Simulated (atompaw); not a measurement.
Before and after: PAW (atompaw) potential for Am (Z = 95)

```json
{"Element": "Am (Z = 95)", "Generator": "atompaw 4.2.0.5", "Type": "PAW", "Functional": "PBEsol", "Relativity": "scalar-relativistic", "Frozen core": "[Xe] 4f14 5d10 5f7", "Valence charge": "10", "Reference configuration": "6s2 6p6 6d0 7s0.5 7p0 (charge +1.5)", "Partial waves": "6s (bound); 7s (bound); 6p (bound); 7p (bound, empty); 6d (bound, empty); 6d channel at -0.35 Ry; 6f channel at 0.05 Ry; 6f channel at 0.85 Ry", "Local potential": "bessel scheme, radius 2.60 bohr", "Core correction": "smooth core density matched at 1.65 bohr", "Augmentation charge": "besselshape compensation charge, radius 2.40 bohr; PAW radius 3.00 bohr; waves and projectors: bloechl"}
```

Change: waves 6s (bound): rc 2.60 bohr; 7s (bound): rc 3.00 bohr; 6p (bound): rc 2.10 bohr; 7p (bound): rc 3.00 bohr; 6d (bound): rc 3.00 bohr; 6d channel at -0.35 Ry: rc 3.00 bohr; 6f channel at 0.05 Ry: rc 3.00 bohr; 6f channel at 0.85 Ry: rc 3.00 bohr; augmentation besselshape compensation charge, radius 2.40 bohr; PAW radius 3.00 bohr; waves and projectors: custom rrkj vanderbiltortho.

Cutoffs: the cutoffs (Ry, on a coarse ladder) from which the occupation-weighted sum of valence levels, in a spherical-Bessel basis at the reference potential, stays within 10 and 1 mRy of its value at 400 Ry; they do not see the model core or the augmentation charge, which bear on the density cutoff.

Task: What does the change do?

Result: The potential gets harder (15 Ry and 21 Ry → 18 Ry and 30 Ry); both files keep a bound ghost (f); the range in which the p phases agree narrows (upper end at the end of the scan → 0.5); the range in which the d phases agree widens (upper end 0.4 → at the end of the scan).

| quantity | base | changed |
| --- | --- | --- |
| cutoff, loose | 15 Ry | 18 Ry |
| cutoff, tight | 21 Ry | 30 Ry |
| loose cutoff by channel (10 mRy a level) | s 12 Ry, p 12 Ry | s 8 Ry, p 15 Ry |
| bound ghosts | f | f |
| s: phases at 3.01 bohr within 0.05 rad from the reference energy up to (Ry; the scan ends near 5) | 3.2 | 2.6 |
| p: phases at 3.01 bohr within 0.05 rad from the reference energy up to (Ry; the scan ends near 5) | to the end of the scan | 0.5 |
| d: phases at 3.01 bohr within 0.05 rad from the reference energy up to (Ry; the scan ends near 5) | 0.4 | to the end of the scan |
| f: phases at 3.01 bohr within 0.05 rad from the reference energy up to (Ry; the scan ends near 5) | 3.8 | 2.7 |
| lowest overlap eigenvalue by channel | s 0.42, p 0.55, d 0.00, f 0.17 | s 0.49, p 0.03, d 0.94, f 0.93 |

 A true bound ghost makes a file unfit for plane-wave use even where its test errors are small: the radial tests pick states by their node count and pass the ghost by. The cutoffs see the waves, projectors and local potential, not the compensation charge or the core.

The phases are scanned on a grid, which can step over a narrow ghost, so a range of agreement may be shorter than given.

Time and hardware: of two timed runs behind this, the shorter took 13 s of wall time and the longer 14 s, on one thread (processor not recorded).
